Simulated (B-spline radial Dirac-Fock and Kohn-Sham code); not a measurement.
# Ionisation of each subshell: No²⁷⁺

System: the No²⁷⁺ ion, configuration 1s2 2s2 2p6 3s2 3p6 3d10 4s2 4p6 4d10 4f14 5s2 5p6 5d7; nuclear rms radius 5.8989 fm (A = 259).

The run's input, task.json:

```json
{"items": [{
  "Z": 102,
  "q": 27,
  "cfg": [[1, 0, 2], [2, 0, 2], [2, 1, 6], [3, 0, 2], [3, 1, 6], [3, 2, 10], [4, 0, 2], [4, 1, 6], [4, 2, 10], [4, 3, 14], [5, 0, 2], [5, 1, 6], [5, 2, 7]],
  "A": 259,
  "rrms": 5.8989,
  "do": ["binding"]
}]}
```

Launch: `python xray_run.py task.json out`

Calculated with a B-spline atomic structure program, using Dirac-Fock energy differences between relaxed states, corrected for Breit and QED terms. Electron correlation is not included. Energies are counted from the vacuum level. Subshells whose hole state is unreliable or did not converge are left out.

All terms are in eV, carry their sign (relaxation lowers the binding energy) and add up to the binding energy; ⟨r⟩ is the mean radius of the orbital in the initial state.

```tsv
subshell	−ε (Koopmans)	relaxation	Breit	self-energy	vacuum polarisation	binding energy	⟨r⟩ (bohr)
K (1s)	151128.9	-102.32	-693.74	-527.36	155.26	149960.7	0.012
L1 (2s)	30206.0	-55.79	-91.56	-93.11	27.00	29992.5	0.048
L2 (2p1/2)	29240.8	-62.54	-151.80	-13.66	4.68	29017.5	0.038
L3 (2p3/2)	22749.2	-53.95	-73.64	-8.69	-0.74	22612.1	0.050
M1 (3s)	8504.0	-27.13	-19.21	-21.89	6.45	8442.3	0.125
M2 (3p1/2)	8060.8	-29.00	-31.96	-3.83	1.25	7997.3	0.117
M3 (3p3/2)	6510.3	-24.50	-14.62	-2.43	-0.23	6468.5	0.138
M5 (3d5/2)	5538.6	-27.10	-9.17	0.53	-0.24	5502.6	0.124
N1 (4s)	2859.7	-8.68	-4.96	-6.11	1.81	2841.7	0.269
N2 (4p1/2)	2651.7	-8.97	-8.24	-0.97	0.34	2633.9	0.266
N3 (4p3/2)	2218.5	-6.98	-3.34	-0.60	-0.08	2207.5	0.303
N5 (4d5/2)	1816.2	-7.00	-1.62	0.19	-0.08	1807.7	0.307
N6 (4f5/2)	1389.0	-8.09	-0.57	0.37	-0.06	1380.6	0.288
N7 (4f7/2)	1367.5	-7.79	-0.04	0.29	-0.06	1359.9	0.293
O1 (5s)	1188.8	-1.45	-1.48	-1.81	0.54	1184.6	0.531
O2 (5p1/2)	1095.1	-1.44	-2.34	-0.27	0.10	1091.2	0.541
O3 (5p3/2)	968.0	-1.04	-0.93	-0.16	-0.03	965.8	0.603
O4,5 (5d)	814.5	-0.91	-0.50	0.08	-0.02	813.2	0.647
```

For the deepest level, K (1s), the Breit terms make up -0.463 % of the binding energy, QED -0.248 % and orbital relaxation -0.068 %.

Spin-orbit splittings: 2p 6405.3 eV, 3p 1528.8 eV, 4p 426.5 eV, 4f 20.73 eV, 5p 125.4 eV.

Going to the tabulated ground configuration of the next ion removes an electron from O4,5 (5d), computed at 813.2 eV. NIST lists 805 ± 4 eV as the ionisation energy of this species (theoretical), -8.19 eV from the computed value. Where a p, d or f shell is open in either ion the computed value averages over both j values and all terms, while the table refers to the lowest levels; that difference holds spin-orbit splitting (largest in heavy or highly charged ions), term energies where several electrons share open shells, and correlation, and it can reach 10 % or more.
